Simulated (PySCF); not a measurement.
Choosing a molecule for a target property.

Each SMILES stands for a single optimised conformer of the isolated species, non-relativistic unless stated; the electronic structure was computed with PySCF and density fitting.

Dipoles, sizes and rotational constants follow the conformer. The torsions of the flexible species, by atom-mapped SMILES:
- `[CH2:1]=[N:2]/[N:3]=[C:4](/[CH3:5])[C:6]([F:7])([F:8])[F:9]`: C1–N2–N3–C4 106°, N3–C4–C6–F7 -5°
- `[CH3:1][O:2][CH2:3][SiH2:4][SiH2:5][CH2:6][Cl:7]`: C1–O2–C3–Si4 -173°, O2–C3–Si4–Si5 31°, C3–Si4–Si5–C6 163°, Si4–Si5–C6–Cl7 55°
- `[CH2:1]=[CH:2][Si@H:3]([OH:4])[SiH2:5][NH:6][CH3:7]`: C1–C2–Si3–O4 -152°, C2–Si3–Si5–N6 -49°, Si3–Si5–N6–C7 179°, H–O4–Si3–C2 -58°
- `[F:1][SiH2:2][S:3][Si@H:4]([F:5])[CH:6]([F:7])[F:8]`: F1–Si2–S3–Si4 38°, Si2–S3–Si4–F5 176°, S3–Si4–C6–F7 -41°

The conformers of `CO[C@@H]1CCC=CO1` and `O=C1CCC(O)CC1` aren't listed.

Task: Wanted: static isotropic polarisability below 90 au (CAM-B3LYP/def2-SVPD) and electronic spatial extent ⟨r²⟩ about the centre of nuclear charge below 1600 bohr² (CAM-B3LYP/def2-SVPD), at GFN2-xTB geometries. Which candidate meets both?
A. `C=N/N=C(/C)C(F)(F)F`
B. `COC[SiH2][SiH2]CCl`
C. `C(F)([Si@H](S[SiH2]F)F)F`
D. `C=C[Si@H](O)[SiH2]NC`

Result: A. Computed values:
```
                 species  static isotropic polarisability  electronic spatial extent ⟨r²⟩ about the centre of nuclear charge
     C=N/N=C(/C)C(F)(F)F                          73.5 au                                                         1149 bohr²
C(F)([Si@H](S[SiH2]F)F)F                          82.4 au                                                         1685 bohr²
    C=C[Si@H](O)[SiH2]NC                         102.4 au                                                         1540 bohr²
      COC[SiH2][SiH2]CCl                         111.7 au                                                         2032 bohr²
```

Task: Wanted: lowest triplet excitation (Tamm–Dancoff) above 6 eV (TDA CAM-B3LYP/def2-SVPD) and HOMO energy below -9 eV (CAM-B3LYP/def2-SVPD), at GFN2-xTB geometries. Which candidate meets both?
A. `O(C)[C@@H]1CCC=CO1`
B. `C=N/N=C(/C)C(F)(F)F`
C. `O=C1CCC(O)CC1`
D. `F[SiH2]S[Si@H](F)C(F)F`
E. `COC[SiH2][SiH2]CCl`

Result: E. Computed values:
```
               species  lowest triplet excitation (Tamm–Dancoff)  HOMO energy
   C=N/N=C(/C)C(F)(F)F                                   3.67 eV     -8.68 eV
         O=C1CCC(O)CC1                                   3.81 eV     -8.48 eV
    O(C)[C@@H]1CCC=CO1                                   4.32 eV     -7.82 eV
F[SiH2]S[Si@H](F)C(F)F                                   5.68 eV     -9.43 eV
    COC[SiH2][SiH2]CCl                                   6.12 eV     -9.10 eV
```

Cost: 6 timed runs behind this (TDDFT CAM-B3LYP/def2-SVPD; inputs of 12 to 18 atoms) took 90 s to 2.3 min of wall time each (median 1.9 min), on one thread of various Arm Neoverse and Intel Xeon processors (where recorded). Some hosts were shared with other jobs.
